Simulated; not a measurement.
Species: Sm3+. Configuration: [Xe] 4f5. Method: scalar-relativistic Kohn-Sham, LDA (Slater exchange, Perdew-Wang correlation), spin-polarised, spherical densities, finite nucleus; open shells are filled with parallel spins first (spin-orbit coupling, left out, can overturn this in heavy ions); Fermi nuclear charge, rms radius 5.0819 fm; computed with a radial shooting solver on a logarithmic mesh with Libxc functionals.

Unscreened Slater integrals over Kohn-Sham orbitals (eV). They are taken over the spin-up orbitals.

\begin{tabular}{lr}
integral & value \\ \hline
F0(4f,4f) & 28.235 \\
F2(4f,4f) & 13.295 \\
F4(4f,4f) & 8.3140 \\
F6(4f,4f) & 5.9733 \\
F0(4f,5p) & 18.510 \\
F2(4f,5p) & 6.6233 \\
G2(4f,5p) & 3.5527 \\
G4(4f,5p) & 2.7398 \\
F0(4f,5s) & 20.581 \\
G3(4f,5s) & 4.0735 \\
F0(4f,4d) & 31.768 \\
F2(4f,4d) & 15.112 \\
F4(4f,4d) & 9.6177 \\
G1(4f,4d) & 17.808 \\
G3(4f,4d) & 11.143 \\
G5(4f,4d) & 7.8670 \\
F0(5p,5p) & 15.563 \\
F2(5p,5p) & 8.4098 \\
F0(5p,5s) & 16.569 \\
G1(5p,5s) & 11.121 \\
F0(5p,4d) & 19.436 \\
F2(5p,4d) & 5.5411 \\
G1(5p,4d) & 1.5589 \\
G3(5p,4d) & 1.5219 \\
F0(5s,5s) & 17.864 \\
F0(5s,4d) & 21.847 \\
G2(5s,4d) & 2.3616 \\
F0(4d,4d) & 36.694 \\
F2(4d,4d) & 18.645 \\
F4(4d,4d) & 12.469 \\
\end{tabular}

Derived for the open shells (J is the average intra-shell exchange parameter used in DFT+U). 4f: F4/F2 = 0.625, F6/F2 = 0.449, J = (286 F2 + 195 F4 + 250 F6)/6435 = 1.075 eV.

Timing: the calculation behind this needed 0.22 s of wall time on one thread (processor not recorded).
